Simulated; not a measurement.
Relaxed structures of CH3OSSi (charge +1), closed shell (PBE0-D4/def2-TZVP; forces vanish, vibrations not checked; lower isomers may exist, and structures with a doubtful reference or unclear bonds are left out; Å). Program: an electronic-structure code. Basis: def2-TZVPP. Cores are frozen in the correlated methods.

(1) Rank them by CCSD(T) energy, lowest first, and give each one's height above the lowest. Links in brackets join atoms within 1.22 times the sum of their covalent radii (1.1 for two metals). (An estimate is asked for; the value comes from the calculation.)
A.
CH₃OSSi ([CH2]1[O][SH][Si]1), total charge +1
```
7
angstrom
Si -1.3763 0.0587 0.1562
C 0.3054 0.9667 0.4001
O 1.2794 0.1290 -0.2721
S 0.4426 -1.1575 -0.7856
H 0.5594 1.0193 1.4706
H 0.3741 1.9873 0.0075
H 0.5068 -1.9830 0.3014
```
B.
CH₃OSSi ([CH]1[O][SH][SiH]1), total charge +1
```
7
angstrom
Si -1.1908 0.0145 0.6349
C 0.3329 0.9377 0.1933
O 1.2357 0.0633 -0.2475
S 0.2927 -1.2228 -0.7600
H -2.2537 0.4520 -0.3150
H 0.7701 1.9104 0.4163
H 0.8132 -2.1551 0.0780
```
C.
CH₃OSSi ([CH]1[OH][S][SiH]1), total charge +1
```
7
angstrom
Si -1.0392 0.1755 0.0506
C 0.3502 1.1656 0.1661
O 1.3330 0.2118 -0.4276
S 0.3521 -1.2162 -0.8062
H -2.5026 0.1739 0.1552
H 0.7868 2.1158 0.4296
H 2.0319 -0.0367 0.2131
```
D.
CH₃OSSi ([OH][CH][Si][SH]), total charge +1
```
7
angstrom
Si 1.2025 -0.5434 0.6399
C -0.1430 0.7696 0.2345
O -1.2687 0.7799 0.8271
S 0.6572 -1.7456 -0.9715
H -1.8064 1.5819 0.6872
H 0.1095 1.6650 -0.3516
H 1.6203 -2.6603 -0.7336
```

The T1 diagnostic stays at or below 0.030. The T1 diagnostic is large here, which may signal multireference character or strong orbital relaxation, so CCSD(T) is less sure. The restricted Hartree–Fock reference is unstable towards an unrestricted one at one or more of these structures.

Results:

(1) Computed: D (0.0 kJ/mol), A (130.6 kJ/mol), B (194.6 kJ/mol), C (233.2 kJ/mol). Heights count from the lowest.

For scale, one of the runs: CCSD(T)/def2-TZVPP, 188 basis functions, launched by `dft run in.yaml --threads 2 --pin off --events-out ev --progress --plain --max-ram 4352MiB`. The run took 41 s on 2 CPU threads of an AMD EPYC 7R13 (shared host), with 1.9 GiB of host memory at its peak.
